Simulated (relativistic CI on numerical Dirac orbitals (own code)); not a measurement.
Lv XC: sensitivity of the levels to the model

Base calculation: Dirac-Coulomb-Breit CI, orbitals from a KLI potential per configuration, QED by a radiative potential, unscaled Slater integrals.

CI space (outside the closed core [Ne]): 3s2.3p6.3d9, 3s2.3p5.3d10, 3s.3p6.3d10, 3s2.3p6.3d8.4s, 3s2.3p6.3d8.4p, 3s2.3p6.3d8.4d, 3s2.3p4.3d10.4s, 3s2.3p5.3d9.4s, 3s2.3p6.3d7.4s2, 3s2.3p6.3d8.4f, 3s2.3p4.3d10.4p, 3s2.3p6.3d7.4s.4p, 3s2.3p5.3d9.4p, 3s2.3p4.3d10.4d, 3s2.3p6.3d7.4s.4d, 3s2.3p6.3d8.5s. Levels of other configurations are missing.

Variants: (1) QED terms removed. Shifts of the energy above 3s2.3p6.3d9 2D_5/2, in eV, for the lowest level and the first level of each name with at least 55 % of one term (blank where a level changes its place among those of its configuration and J or its character, or is not in the variant):

```tsv
Level	Base	Δ(1)
3s2.3p6.3d9 2D_5/2	0.00	0.00
3s2.3p6.3d9 2D_3/2	561.19	-1.00
3s2.3p5.3d10 2P°_3/2	1273.02	+5.96
3s2.3p6.3d8.4s 4F_9/2	4212.59	-9.71
3s2.3p6.3d8.4s 2F_7/2	4219.32	-9.70
3s2.3p6.3d8.4s 2S_1/2	4272.90	-9.69
3s2.3p6.3d8.4p 2P°_1/2	4480.16	-2.85
3s2.3p5.3d10 2P°_1/2	4664.24	+7.73
3s2.3p6.3d8.4s 4F_7/2	4774.68	-10.69
3s2.3p6.3d8.4s 4F_5/2	4776.96	-10.69
3s2.3p6.3d8.4s 2G_9/2	4797.94	-10.69
3s2.3p6.3d8.4s 2G_7/2	4800.32	-10.68
3s2.3p6.3d8.4s 2P_1/2	4808.75	-10.68
3s2.3p6.3d8.4p 2H°_9/2	5004.67	-3.83
3s.3p6.3d10 2S_1/2	5149.66	+26.76
3s2.3p6.3d8.4s 4F_3/2	5347.64	-11.68
3s2.3p5.3d9.4s 4F°_9/2	5449.37	-3.76
3s2.3p5.3d9.4s 2F°_7/2	5460.91	-3.77
3s2.3p5.3d9.4s 4D°_7/2	5497.68	-3.75
3s2.3p5.3d9.4s 2P°_1/2	5521.78	-3.74
3s2.3p5.3d9.4s 2P°_3/2	5522.94	-3.75
3s2.3p6.3d8.4p 4G°_11/2	5666.50	-2.48
```

At this charge energies of transitions that change n are usually good to better than 1 %, and those within a shell (Δn = 0) to a few per cent.

Ionisation energy from the two ground configurations alone: base 13607.9 eV.

LS names give the leading component of a level, which can be under half, so a name can repeat, a term be missing and a line seem to break the LS rules.

Timing: of two timed runs behind this, the shorter needed 0.88 s of wall time and the longer 1.3 s, on one thread (processor not recorded).
